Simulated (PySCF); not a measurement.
## NQR parameters of `[CH3][Pd]([Cl])(<-[P](F)(F)F)<-[P](F)(F)F`, CH3ClF6P2Pd

Cartesian coordinates in Å; atom numbers follow the order of the lines, from 1:
```xyz
14

Pd   -0.4419    0.0161    0.0195
C     1.5859   -0.0165   -0.3397
H     2.0115   -0.9879   -0.0588
H     2.1205    0.7708    0.2107
H     1.7208    0.1441   -1.4211
P    -0.3972    2.2407    0.0203
F    -0.2506    2.9170    1.4346
F    -1.6377    3.0339   -0.5220
F     0.7414    3.0186   -0.7451
Cl   -2.7767   -0.1181    0.3713
P    -0.6218   -2.2076    0.2150
F    -1.5066   -2.9624   -0.8393
F    -1.2305   -2.7641    1.5498
F     0.6635   -3.1285    0.1481
```

Method: field gradients with picture change at PBE0/pcSseg-1 (x2c-TZVPall-2c with s functions decontracted on Pd), 2c X2C, spin–orbit coupling included (SNSO), no solvent, Gaussian nuclear model, structure from PBE0-D3(BJ)/def2-SVP; PySCF 2.14 with density-fitted X2C routines.

Quadrupole moments (barn): 105Pd 0.66, 35Cl -0.08165. Density functionals give field gradients at transition metals only roughly, most of all for d10 centres.

**Question.** Give Vzz, the asymmetry η and eQq/h.

**Answer.** 
```tsv
nucleus	atoms	Vzz (au)	η	eQq/h (MHz)
105Pd	Pd1	-0.461	0.11	-71.4
35Cl	Cl10	2.085	0.07	-40.0
```

**Question.** Where would the pure NQR of 35Cl at Cl10 lie?

**Answer.** I = 3/2: ν = ½|eQq/h|(1 + η²/3)^½ = 20 MHz, an estimate for the free molecule; solids mostly lie some per cent lower.

**Question.** What do the heavy atoms' gradients become without picture change?

**Answer.** 
```json
{"atoms": "Pd1", "with picture change": "-0.461", "without": "-0.598"}
```

Vzz in au. Without picture change the untransformed operator acts on decoupled orbitals, whose amplitude near the nucleus is too large.

Cost: the PySCF run behind this (14 atoms in its input) needed 15 min of wall time on one thread of Arm Neoverse V1, with a peak memory of 2.4 GiB. The host was shared, so the time is rough.
